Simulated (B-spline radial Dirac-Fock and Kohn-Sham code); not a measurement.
**Kohn-Sham estimates against Dirac-Fock for the levels of Cf⁶⁹⁺**

System: californium as Cf⁶⁹⁺ in the configuration [Ar] 3d10 4s1.

The density-functional columns are spherical, spin-unpolarised Dirac-Kohn-Sham results without Breit or QED terms: −ε is minus the orbital energy of the initial state and ΔSCF the difference of two total energies. The reference in the last column comes from relaxed Dirac-Fock hole states (ΔSCF) with Breit and QED corrections and a finite nucleus. All numbers are from an atomic code on a B-spline grid, in eV; a selection of levels is shown. For the 1s level of heavy atoms much of the gap between ΔSCF and the reference is the Breit and QED part, -919.2 eV here; for other levels the error of the functional can be larger.

| level | LDA −ε | LDA ΔSCF | Dirac-Fock |
| --- | --- | --- | --- |
| K | 139708.6 | 140615.7 | 139687.0 |
| L1 | 30429.9 | 30642.6 | 30647.3 |
| L2 | 29633.7 | 29902.2 | 29763.7 |
| L3 | 24341.6 | 24551.3 | 24529.6 |
| M2 | 10625.5 | 10719.2 | 10732.5 |
| M3 | 9326.6 | 9408.7 | 9436.2 |
| M4 | 8783.3 | 8878.7 | 8866.6 |
| M5 | 8524.0 | 8615.7 | 8611.9 |
| N1 | 5502.4 | 5545.1 | 5525.1 |

For the outermost level NIST gives 5520 ± 50 eV (theoretical); the differences from it are LDA −ε -17.55, LDA ΔSCF +25.08, Dirac-Fock +5.10 eV.

Values without a named source are computed, but for edge energies of neutral atoms, which are taken from tables.
